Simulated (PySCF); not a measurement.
Compound: C7H6O2.
SMILES with atom numbers: `[CH2:1]=[C:2]1[CH:3]=[CH:4][CH:5]=[C:6]1[C:7](=[O:8])[OH:9]`

NICS = −σ at a ghost point: NICS(0) at the centroid of the ring atoms, NICS(1) 1 Å to either side along the normal of their mean plane, zz for the tensor component along that normal. Level: GIAO PBE0/pcSseg-1 (PySCF, non-relativistic, gas phase) on the GFN2-xTB geometry, one conformer.

Ring bond lengths (Å), with Mayer bond orders in brackets: C2–C3 1.460 (1.09), C3–C4 1.348 (1.68), C4–C5 1.442 (1.14), C5–C6 1.362 (1.63), C6–C2 1.471 (1.00).

Question: Give the NICS values of each ring in ppm.

Answer: 
| ring | type | NICS(0) | NICS(1), two faces | NICS(1)zz, two faces | rms pucker (Å) | centre to ring atoms, mean (Å) |
| --- | --- | --- | --- | --- | --- | --- |
| C2–C3–C4–C5–C6 | 5-membered carbocycle; formal bonds 2 double, 3 single | 0.1 | -4.4 / -4.4 | -5.6 / -5.6 | 0.00 | 1.21 |

Question: What do they say, and how far can they be read as aromaticity?

Answer: 
- C2–C3–C4–C5–C6: mean NICS(1)zz -5.6 ppm, shielded. That is too small in size for a clear verdict by the NICS criterion.

Question: How equal are the bonds by HOMA? HOMA = 1 − mean of α(R − Ropt)² over the ring bonds, with Krygowski's 1993 parameters (CC: Ropt 1.388 Å, α 257.7 Å⁻²).

Answer: 
- C2–C3–C4–C5–C6: HOMA 0.11 = 1 − EN − GEO, with mean bond length 1.417 Å, EN = α(Ropt − mean)² = 0.210 and GEO = α × variance = 0.676. The geometric and the magnetic index point the same way.

Question: Give the inner angles of the rings and the Hirshfeld charges of the ring atoms.

Answer: 
- C2–C3–C4–C5–C6: C2 105.4° (-0.006 e), C3 108.8° (-0.049 e), C4 108.8° (-0.051 e), C5 109.5° (-0.019 e), C6 107.5° (-0.042 e); sum 540.0° against 540° for a flat convex ring.

Question: What are the shieldings of the ring atoms and their hydrogens in the same run (means over atoms taken as equivalent)?

Answer: 
| atoms | environment | σ isotropic (ppm) | principal values of the symmetric part, first atom (ppm) |
| --- | --- | --- | --- |
| C2 | fully substituted alkene carbon | 32.6 | -72.7, 27.6, 142.8 |
| C3 | alkene CH carbon | 47.4 | -55.7, 58.2, 139.7 |
| C4 | alkene CH carbon | 49.4 | -50.6, 45.8, 153.0 |
| C5 | alkene CH carbon | 29.2 | -76.0, 18.8, 144.9 |
| C6 | fully substituted alkene carbon | 58.3 | -31.7, 71.1, 135.6 |
| H on C3 | vinylic hydrogen | 25.10 | 23.8, 24.4, 27.1 |
| H on C4 | vinylic hydrogen | 24.89 | 23.6, 24.2, 26.9 |
| H on C5 | vinylic hydrogen | 23.65 | 21.6, 22.3, 27.1 |

Conformer computed: `[CH2:1]=[C:2]1[CH:3]=[CH:4][CH:5]=[C:6]1[C:7](=[O:8])[OH:9]`: C5–C6–C7–O8 0°, H–O9–C7–C6 180°.

Time and hardware: the PBE0/pcSseg-1 NMR shielding run behind this (15 atoms in its input) took 48 s (wall time) on one thread of Intel Xeon at 2.7 GHz, with a peak memory of 0.82 GiB. The machine was shared with other jobs.
